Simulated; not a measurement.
Coulomb parameter of the 5f shell of the einsteinium ion Es2+ in the model configuration [Rn] 5f9 7p2, as a second difference U = [E(n + 0.5) + E(n - 0.5) - 2 E(n)] / (0.5)^2 with all orbitals relaxed. "Bare": the charge of the atom changes with n. "Screened": the 7p shell takes up the change at fixed total charge, which measures U(5f,5f) + U(7p,7p) - 2 U(5f,7p). Method: Dirac Kohn-Sham, LDA (Slater exchange, Perdew-Wang correlation), spin-unpolarised, spherical densities, finite nucleus; open shells are shared between the two j in proportion to 2j + 1; Fermi nuclear charge, rms radius 5.85 fm (estimated from 0.836 A^(1/3) + 0.57 fm); computed with a radial shooting solver on a logarithmic mesh with Libxc functionals.

case,configuration,E - E(n) (eV)
start,[Rn] 5f9 7p2,0.000
bare +0.5,[Rn] 5f9.5 7p2,-15.341
bare -0.5,[Rn] 5f8.5 7p2,19.131
screened +0.5,[Rn] 5f9.5 7p1.5,-9.283
screened -0.5,[Rn] 5f8.5 7p2.5,10.888

U(bare) = 15.159 eV, U(screened by 7p) = 6.421 eV.

Cost: 5 timed runs behind this needed 0.27 to 0.29 s of wall time each (median 0.27 s), on one thread (processor not recorded).
